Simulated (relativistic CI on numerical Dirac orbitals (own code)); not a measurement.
# Mt2+: what numerical and physical settings do to a radial Dirac CI calculation

Reference input:

```
atom Mt  Z=109  charge=2  electrons=107
nucleus A=277  rms_radius_fm=6.0196
hamiltonian dirac-coulomb  breit=on  qed=on  c_scale=1
orbitals kli  potential=per-configuration
slater_scale 1
correlation none
mixing on
grid step=0.0125 r_max=107.9
scf mixing=0.4 start=green max_iterations=150 tolerance=2e-08 node_fill=0.05
configurations
  [Rn] 5f14 6d5 7s2
end
```

Computed lowest total energy -43801.91163 Ha, first excitation 14394.3 cm⁻¹, 14 SCF steps. Runs with settings changed; * marks those that are bad on purpose (the QED terms keep the true α when c is scaled):

```csv
Changed,Outcome,Lowest level,ΔE (Ha),First excitation (cm⁻¹),SCF steps,Message
"SCF tolerance 1e-05, grid step 0.006",converged,6d⁵ ⁶S5/2,-0.00035,14394.2,10,
SCF tolerance 0.0001,converged,6d⁵ ⁶S5/2,2.29e-06,14394.2,10,
node fill of the KLI weights 0.2,converged,6d⁵ ⁶S5/2,-0.0328,14206.8,13,
Breit term off,converged,6d⁵ ⁶S5/2,-71.5,14338.2,14,
nuclear radius 60.1962 fm *,converged,6d⁵ ⁶S5/2,1360,14450.1,13,
speed of light × 0.2 *,not converged,,,,1,SCF of 1s2 2s2 2p6 3s2 3p6 3d10 4s2 4p6 4d10 4f14 5s2 5p6 5d10 5f14 6s2 6p6 6d5 7s2 stopped: an orbital could not be found
```

With so few configurations and no correlation, terms lie too far apart (by 10 to 50 % near neutrality), their order can be wrong, and levels of other configurations are missing.
